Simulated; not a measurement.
All-electron atom: Ra13+ in [Xe] 4f14 5d7 (the NIST ground configuration).

All-electron calculation, scalar-relativistic Kohn-Sham, LDA (Slater exchange, VWN5 correlation), spin-polarised, spherical densities, finite nucleus; open shells are filled with parallel spins first (spin-orbit coupling, left out, can overturn this in heavy ions); Fermi nuclear charge, rms radius 5.7211 fm. Program: a radial shooting solver on a logarithmic mesh with Libxc functionals.

Energy parts (hartree):
| part | energy |
|---|---|
| total | -24900.4350 |
| kinetic | 28753.6517 |
| electron-nucleus | -62011.9571 |
| Hartree | 8773.4513 |
| exchange-correlation | -415.5810 |

Orbitals (lengths in bohr, moments of r in powers of bohr; <r^-3> diverges for s and p1/2; r(90%) holds 90 % of the orbital's charge):
[
 {"orbital": "1s up", "occ.": "1", "eigenvalue (hartree)": "-3831.618", "<1/r>": "113.4", "r(90%)": "0.0269", "<r^-3>": "-", "<r^2>": "0.0002967"},
 {"orbital": "1s down", "occ.": "1", "eigenvalue (hartree)": "-3831.618", "<1/r>": "113.4", "r(90%)": "0.0269", "<r^-3>": "-", "<r^2>": "0.0002967"},
 {"orbital": "2s up", "occ.": "1", "eigenvalue (hartree)": "-710.9249", "<1/r>": "26.70", "r(90%)": "0.0955", "<r^-3>": "-", "<r^2>": "0.004458"},
 {"orbital": "2s down", "occ.": "1", "eigenvalue (hartree)": "-710.9040", "<1/r>": "26.70", "r(90%)": "0.0955", "<r^-3>": "-", "<r^2>": "0.004458"},
 {"orbital": "2p up", "occ.": "3", "eigenvalue (hartree)": "-600.8924", "<1/r>": "22.82", "r(90%)": "0.0922", "<r^-3>": "39380", "<r^2>": "0.003897"},
 {"orbital": "2p down", "occ.": "3", "eigenvalue (hartree)": "-600.8742", "<1/r>": "22.82", "r(90%)": "0.0922", "<r^-3>": "39380", "<r^2>": "0.003897"},
 {"orbital": "3s up", "occ.": "1", "eigenvalue (hartree)": "-182.3510", "<1/r>": "9.875", "r(90%)": "0.232", "<r^-3>": "-", "<r^2>": "0.02857"},
 {"orbital": "3s down", "occ.": "1", "eigenvalue (hartree)": "-182.3394", "<1/r>": "9.875", "r(90%)": "0.232", "<r^-3>": "-", "<r^2>": "0.02856"},
 {"orbital": "3p up", "occ.": "3", "eigenvalue (hartree)": "-151.4220", "<1/r>": "8.772", "r(90%)": "0.241", "<r^-3>": "9388", "<r^2>": "0.03014"},
 {"orbital": "3p down", "occ.": "3", "eigenvalue (hartree)": "-151.4097", "<1/r>": "8.772", "r(90%)": "0.241", "<r^-3>": "9388", "<r^2>": "0.03013"},
 {"orbital": "3d up", "occ.": "5", "eigenvalue (hartree)": "-122.6168", "<1/r>": "8.182", "r(90%)": "0.226", "<r^-3>": "1085", "<r^2>": "0.02501"},
 {"orbital": "3d down", "occ.": "5", "eigenvalue (hartree)": "-122.6000", "<1/r>": "8.181", "r(90%)": "0.226", "<r^-3>": "1085", "<r^2>": "0.02501"},
 {"orbital": "4s up", "occ.": "1", "eigenvalue (hartree)": "-50.66239", "<1/r>": "4.297", "r(90%)": "0.492", "<r^-3>": "-", "<r^2>": "0.1334"},
 {"orbital": "4s down", "occ.": "1", "eigenvalue (hartree)": "-50.64111", "<1/r>": "4.297", "r(90%)": "0.492", "<r^-3>": "-", "<r^2>": "0.1334"},
 {"orbital": "4p up", "occ.": "3", "eigenvalue (hartree)": "-40.52186", "<1/r>": "3.820", "r(90%)": "0.533", "<r^-3>": "2415", "<r^2>": "0.1541"},
 {"orbital": "4p down", "occ.": "3", "eigenvalue (hartree)": "-40.50039", "<1/r>": "3.820", "r(90%)": "0.532", "<r^-3>": "2414", "<r^2>": "0.1541"},
 {"orbital": "4d up", "occ.": "5", "eigenvalue (hartree)": "-29.66628", "<1/r>": "3.450", "r(90%)": "0.568", "<r^-3>": "251.8", "<r^2>": "0.1694"},
 {"orbital": "4d down", "occ.": "5", "eigenvalue (hartree)": "-29.64135", "<1/r>": "3.451", "r(90%)": "0.568", "<r^-3>": "251.9", "<r^2>": "0.1692"},
 {"orbital": "4f up", "occ.": "7", "eigenvalue (hartree)": "-17.92566", "<1/r>": "3.100", "r(90%)": "0.601", "<r^-3>": "54.85", "<r^2>": "0.1748"},
 {"orbital": "4f down", "occ.": "7", "eigenvalue (hartree)": "-17.89812", "<1/r>": "3.102", "r(90%)": "0.600", "<r^-3>": "54.94", "<r^2>": "0.1743"},
 {"orbital": "5s up", "occ.": "1", "eigenvalue (hartree)": "-16.55787", "<1/r>": "1.929", "r(90%)": "1.01", "<r^-3>": "-", "<r^2>": "0.5775"},
 {"orbital": "5s down", "occ.": "1", "eigenvalue (hartree)": "-16.46023", "<1/r>": "1.934", "r(90%)": "1.01", "<r^-3>": "-", "<r^2>": "0.5758"},
 {"orbital": "5p up", "occ.": "3", "eigenvalue (hartree)": "-13.41191", "<1/r>": "1.691", "r(90%)": "1.13", "<r^-3>": "570.0", "<r^2>": "0.7164"},
 {"orbital": "5p down", "occ.": "3", "eigenvalue (hartree)": "-13.30302", "<1/r>": "1.694", "r(90%)": "1.13", "<r^-3>": "573.0", "<r^2>": "0.7152"},
 {"orbital": "5d up", "occ.": "5", "eigenvalue (hartree)": "-9.87439", "<1/r>": "1.434", "r(90%)": "1.32", "<r^-3>": "51.04", "<r^2>": "0.9492"},
 {"orbital": "5d down", "occ.": "2", "eigenvalue (hartree)": "-9.76162", "<1/r>": "1.434", "r(90%)": "1.32", "<r^-3>": "51.09", "<r^2>": "0.9513"}
]

The highest occupied level is 5d down at -265.63 eV. Summed over all electrons, <r^2> = 17.95 bohr^2, which gives a Langevin (diamagnetic) susceptibility term of -14.2 x 10^-6 cm^3/mol. The electron density at the nucleus is 4.826e+06 e/bohr^3 (large components only). Spin moment in Bohr magnetons: 3. The density falls to 0.001 e/bohr^3 at r = 2.11 bohr. For comparison, the ionisation energy in NIST's Atomic Spectra Database is 274 eV (theoretical). In exact Kohn-Sham theory the highest level is minus the ionisation energy, but local and semilocal functionals leave it too shallow, through self-interaction and a potential that decays too fast; potentials with the right tail come closer. The spin density at the nucleus is -36.09 e/bohr^3 (1s -1.75, 2s -6.99, 3s -0.43, 4s 3.84, 5s -30.76).

Time and hardware: the run behind this needed 0.28 s (wall time) on one thread (processor not recorded).
